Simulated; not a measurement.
Al(OMe2)H3 (C2H9AlO). The state is a singlet with charge 0. Geometry PBE0-D4/def2-SVP; atoms count from 1.

Cartesian coordinates in Å:
```
Al 1.084 1.190 0.908
O 0.113 -0.127 -0.249
C -0.921 0.334 -1.104
C -0.059 -1.455 0.221
H -0.653 1.350 -1.418
H -1.886 0.349 -0.570
H -0.990 -0.322 -1.986
H -0.976 -1.534 0.827
H -0.114 -2.145 -0.635
H 0.816 -1.696 0.836
H 2.331 0.267 1.316
H -0.034 1.440 2.037
H 1.289 2.349 -0.181
```

Question: Estimate the Mulliken populations from the PBE0/def2-TZVP orbitals of the program.

Answer: 
```
atom  charge (e)
 Al1        0.18
  O2       -0.15
  C3       -0.23
  C4       -0.23
  H5        0.17
  H6        0.14
  H7        0.14
  H8        0.14
  H9        0.14
 H10        0.17
 H11       -0.16
 H12       -0.16
 H13       -0.16
```
Mulliken values depend strongly on the basis.

Question: And the Mayer bond orders between heavy atoms (over 0.3)?

Answer: Al1–O2 0.47 (2.00 Å); O2–C3 0.90 (1.42 Å); O2–C4 0.90 (1.42 Å).
